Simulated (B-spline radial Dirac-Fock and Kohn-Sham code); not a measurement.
# Hs³⁵⁺: eigenvalues, ΔSCF and the reference

System: Hs³⁵⁺, [Xe] 4f14 5d5 (predicted ground configuration).

The density-functional columns are spherical, spin-unpolarised Dirac-Kohn-Sham results without Breit or QED terms: −ε is minus the orbital energy of the initial state and ΔSCF the difference of two total energies. The reference in the last column comes from ΔSCF Dirac-Fock with Breit, self-energy and vacuum polarisation, finite nucleus, configuration average. All numbers are from a radial atomic solver, in eV; a selection of levels is shown. The Kohn-Sham columns are given as differences from the reference. For the 1s level of heavy atoms much of the gap between ΔSCF and the reference is the Breit and QED part, -1319.3 eV here; for other levels the error of the functional can be larger.

```
     level  LDA −ε − DF  LDA ΔSCF − DF  Dirac-Fock
    K (1s)       +294.2        +1345.8    174176.3
   L1 (2s)       -190.9          +31.5     35910.2
L2 (2p1/2)        -72.1         +223.8     34852.7
L3 (2p3/2)       -177.1          +27.2     26134.9
   M1 (3s)       -153.1          -74.7     10429.6
M2 (3p1/2)       -117.1          -31.9      9939.5
M3 (3p3/2)       -126.9          -56.8      7829.6
M4 (3d3/2)        -99.2          -16.9      7087.3
M5 (3d5/2)       -104.9          -26.9      6713.6
   N1 (4s)        -97.9          -57.0      3729.2
N2 (4p1/2)        -83.2          -41.6      3495.4
N3 (4p3/2)        -82.0          -45.3      2889.8
N4 (4d3/2)        -64.2          -26.6      2528.9
N5 (4d5/2)        -64.0          -27.5      2426.2
N6 (4f5/2)        -41.0           -1.8      1954.7
N7 (4f7/2)        -41.9           -3.3      1925.3
   O1 (5s)        -35.3          -11.2      1675.8
O2 (5p1/2)        -24.2           -0.4      1565.5
O3 (5p3/2)        -25.7           -4.5      1372.7
 O4,5 (5d)        -17.6           +2.8      1193.5
```

Values without a named source are computed, but for edge energies of neutral atoms, which are taken from tables.
